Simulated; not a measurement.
Reactions of H7NSiSn, SMILES `N[SiH2][SnH3]`.

Isolated molecules relaxed with PBE0-D4/def2-TZVP; ΔE leaves out vibrations. CCSD(T)/CBS adds triple-zeta CCSD(T) − MP2 to the extrapolated MP2 energy (def2 sets, frozen cores). This one scheme is used for every species. Elements past krypton have def2 core potentials. For Ge, Sn outer-core shells are correlated without core-valence functions, which leaves a few kJ/mol of doubt a bond. Scalar relativity is left out up to krypton. Each species was taken in one conformer, which may not be the lowest.

Question: Order these by ΔE at CCSD(T)/CBS, lowest first. (Estimate.)
A. `N[SiH2][SnH3]` + CH₃OH → `CO[SiH2]N` + `[SnH4]`
B. `N[SiH2][SnH3]` + `CSS` → `CS[S][SnH3]` + `N[SiH3]`
C. `N[SiH2][SnH3]` + `C=C[SiH2][SiH2]O` → `O[SiH2][SiH2][SnH3]` + `C=C[SiH2]N`
D. `N[SiH2][SnH3]` + `[NH2][GeH2][OH]` → `N[SiH2][O][GeH2][NH2]` + `[SnH4]`
E. `N[SiH2][SnH3]` + `C=S` → `S=C[SiH2][SnH3]` + NH₃

Answer: D (-1.15 eV), A (-0.90 eV), B (-0.44 eV), C (-0.23 eV), E (+0.35 eV).

Largest T1 diagnostic: 0.016, for `C=S`.

Wall-clock times of runs on species here: PBE0-D4/def2-TZVP vibrational analysis (11 runs), 7.5 s to 5.3 min each. They ran on 2 to 4 threads of various AMD EPYC, Arm Neoverse and Intel Xeon processors (where recorded). Some shared hosts; development build.
